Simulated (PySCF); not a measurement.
Assignment exercise: C5H7N3

Numbering as in the mapped SMILES `[cH:1]1[n:2][nH:3][n:4][c:5]1[CH:6]1[CH2:7][CH2:8]1`; H(Xn) means a hydrogen on atom n. Ha(C7), Ha(C8) are cis to C5 on the ring; Hb(C7), Hb(C8) are trans to C5 on the ring.

- B3LYP/pcJ-1 coupling constants (spin–dipole term only in couplings to heteroatoms)
- geometry: PBE0-D3(BJ)/def2-SVP
- σ from GIAO-PBE0/pcSseg-1
- program: PySCF
- no relativistic terms, one conformer, gas phase, equivalent nuclei averaged

Shifts are taken against calculated references (same method and geometry level): $^{13}$C, $^{1}$H vs TMS.

(1) Assign these signals to the numbered atoms. $^{13}$C{$^{1}$H} NMR (computed): δ 154.9, 136.4, 13.0, 8.9.

(2) Assign these signals to the numbered atoms. $^{1}$H NMR (500 MHz, computed): δ 10.19 (br s, 1H), 7.51 (s, 1H), 1.57 (m, 1H), 1.02 (m, 2H), 0.99 (m, 2H).

## Answers

(1) 
| δ (ppm) | atoms | environment | reason |
| --- | --- | --- | --- |
| 154.9 | C5 | substituted aromatic carbon next to a ring nitrogen | – |
| 136.4 | C1 | aromatic CH next to a ring nitrogen | – |
| 13.0 | C7/C8 | three-membered-ring carbon | carbons of three-membered rings are unusually shielded |
| 8.9 | C6 | three-membered-ring carbon | – |

(2) 
10.19 → H(N3), hydrogen on a pyrrole-type ring nitrogen: exchangeable; this is the value without hydrogen bonding to other molecules
7.51 → H(C1), hydrogen on an aromatic CH next to a ring nitrogen: ring-current deshielding
1.57 → H(C6), hydrogen on a three-membered-ring carbon: cyclopropane-type protons are shielded by the ring
1.02 → Ha(C7)/Ha(C8), hydrogen on a three-membered-ring carbon
0.99 → Hb(C7)/Hb(C8), hydrogen on a three-membered-ring carbon

Ha(C7)/Ha(C8) and Hb(C7)/Hb(C8) lie closer than the usual error of such a calculation, so a measured spectrum could show them in the other order.

OH and NH positions are those of a molecule without intermolecular hydrogen bonds; in solution they move with solvent, concentration and temperature, and exchange usually removes their couplings. Splittings below 1 Hz are ignored in the labels, and close J values are merged. Couplings among chemically equivalent protons are left out too, so labels in AA′BB′ or AA′XX′ sets are apparent multiplicities. Unscaled 3J(H,H) at this level run about 10 % above measured values. Shifts are as computed. Against solution values, carbons near 30 ppm lie about +2 ppm off and those near 130 ppm about +5 ppm. Of 1309 compounds with measured shifts, 239 miss one by over three times the rms of a fit or turn the order of signals round; such compounds aren't used in these exercises.

Wall-clock times with 15 atoms in the input: PBE0/pcSseg-1 NMR shielding, 21 s; B3LYP/pcJ-1 indirect spin-spin coupling, 96 s. They ran on one thread of Arm Neoverse V2. This isn't a like-for-like benchmark. The hosts were shared, so the times are rough.
